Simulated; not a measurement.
All-electron atom: Pr3+ in [Kr] 4d10 4f2 5s1 5p6 6s1 (not the ground configuration). Method: Dirac Kohn-Sham, AM05, spin-unpolarised, spherical densities, point nucleus; open shells fill j = l - 1/2 first; computed with a radial shooting solver on a logarithmic mesh with Libxc functionals.

Spin-orbit splittings of the eigenvalues, e(l+1/2) - e(l-1/2), with zeta = 2 splitting/(2l+1) and mean radii in bohr:

shell,occ.,splitting (eV),zeta (eV),<r> j=l-1/2,<r> j=l+1/2
2p,6,481.5,321.0,0.08609,0.09240
3p,6,95.37,63.58,0.2619,0.2742
3d,10,20.57,8.228,0.2453,0.2492
4p,6,20.76,13.84,0.6387,0.6664
4d,10,3.670,1.468,0.7166,0.7263
4f,2,0.4177,0.1193,0.9742,0.9822
5p,6,3.365,2.243,1.593,1.663

Cost: the run behind this took 0.21 s on one thread (processor not recorded).
